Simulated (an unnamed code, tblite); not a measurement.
Cost and result up the ladder for In(NHMe2)Me3 (C₅H₁₆InN) (23 atoms). Charge 0, multiplicity 1. Geometry: PBE-D4/def2-SVP.

```xyz
23

In    0.692    0.655   -0.698
N    -0.600   -1.044    0.525
C    -2.042   -0.853    0.345
C    -0.189   -1.099    1.932
H    -0.312   -1.913    0.055
H    -2.288   -0.862   -0.734
H    -2.333    0.137    0.751
H    -2.649   -1.632    0.864
H    -0.725   -1.891    2.507
H     0.901   -1.282    1.994
H    -0.398   -0.122    2.411
C     0.062    2.370    0.536
H     0.456    3.316    0.110
H     0.443    2.288    1.575
H    -1.044    2.459    0.570
C    -0.289    0.317   -2.645
H    -0.340   -0.766   -2.887
H     0.283    0.809   -3.458
H    -1.318    0.731   -2.660
C     2.654   -0.280   -0.318
H     2.623   -1.372   -0.515
H     2.986   -0.119    0.728
H     3.427    0.153   -0.986
```

The unnamed code on 2 threads of AMD EPYC 7R13 on a shared host and a share (18 GiB) of an NVIDIA H100 80GB HBM3; xTB runs through tblite. Times are rough, summed over both states, and most runs start from the orbitals of an earlier one. PBE0-D4/def2-TZVP serves as the yardstick here, not as an exact answer. The other state is a doublet.

In the def2 sets In takes a core potential; there is no spin–orbit coupling. The xTB rows come from tblite.

Run but left out: PBE-D4/def2-TZVP (charge +1 doublet: an occupied level 0.22 eV above an empty one).

Raw xTB energies of ions are shifted by several eV.

```tsv
level	functions	wall time
GFN2-xTB	49	–
GFN1-xTB	65	–
HF/def2-TZVP	332	5.1 s
PBE0-D4/def2-TZVP	332	7 s
```

**Question.** Estimate what each level gives for the vertical IE (eV).

**Answer.** 
```json
{"level": "GFN2-xTB", "vertical IE (eV)": "12.16", "difference from PBE0-D4/def2-TZVP (eV)": "3.93"}
{"level": "GFN1-xTB", "vertical IE (eV)": "12.68", "difference from PBE0-D4/def2-TZVP (eV)": "4.45"}
{"level": "HF/def2-TZVP", "vertical IE (eV)": "7.48", "difference from PBE0-D4/def2-TZVP (eV)": "-0.75"}
{"level": "PBE0-D4/def2-TZVP", "vertical IE (eV)": "8.22", "difference from PBE0-D4/def2-TZVP (eV)": "0.00"}
```
